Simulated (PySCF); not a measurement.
B(Me)2(NH2) (C2H8BN), SMILES CB(C)N. Atoms are numbered in the order given.

```xyz
12

B      0.0000     0.0000     0.0551
C      1.3807     0.0000    -0.7318
H      1.4486     0.8807    -1.3957
H      1.4486    -0.8807    -1.3957
H      2.2729     0.0000    -0.0832
C     -1.3807     0.0000    -0.7318
H     -1.4486     0.8807    -1.3957
H     -2.2729     0.0000    -0.0832
H     -1.4486    -0.8807    -1.3957
N      0.0000     0.0000     1.4599
H     -0.8478     0.0000     2.0179
H      0.8478     0.0000     2.0179
```

Coordinates come from a TPSSh-D3(BJ)/def2-SVP optimisation. One conformer was computed; it need not be the lowest.

The numbers are results of PBE/def2-TZVP in PySCF, not measurements.

ESP charges are fitted to the potential on shells at 1.4 to 2.0 van der Waals radii. Atomic charges (e):

```csv
atom,Mulliken,meta-Löwdin,ESP fit,Löwdin,IAO
B1,0.19,0.17,0.91,-0.73,0.26
C2,-0.45,-0.47,-0.85,-0.27,-0.58
H3,0.13,0.13,0.18,0.15,0.16
H4,0.13,0.13,0.18,0.15,0.16
H5,0.10,0.11,0.18,0.13,0.14
C6,-0.45,-0.47,-0.85,-0.27,-0.58
H7,0.13,0.13,0.18,0.15,0.16
H8,0.10,0.11,0.18,0.13,0.14
H9,0.13,0.13,0.18,0.15,0.16
N10,-0.44,-0.42,-1.14,0.07,-0.53
H11,0.22,0.23,0.42,0.18,0.27
H12,0.22,0.23,0.42,0.18,0.27
```

### Question
Give the Mayer and Wiberg (Löwdin basis) orders of the bonds. (Estimate from the structure and the level; the computed values follow.)

### Answer

```csv
bond,Mayer,Wiberg
B1–C2,1.03,1.29
C2–H3,0.94,0.86
C2–H4,0.94,0.86
C2–H5,0.95,0.88
B1–C6,1.03,1.29
C6–H7,0.94,0.86
C6–H8,0.95,0.88
C6–H9,0.94,0.86
B1–N10,1.41,1.85
N10–H11,0.91,0.90
N10–H12,0.91,0.90
```
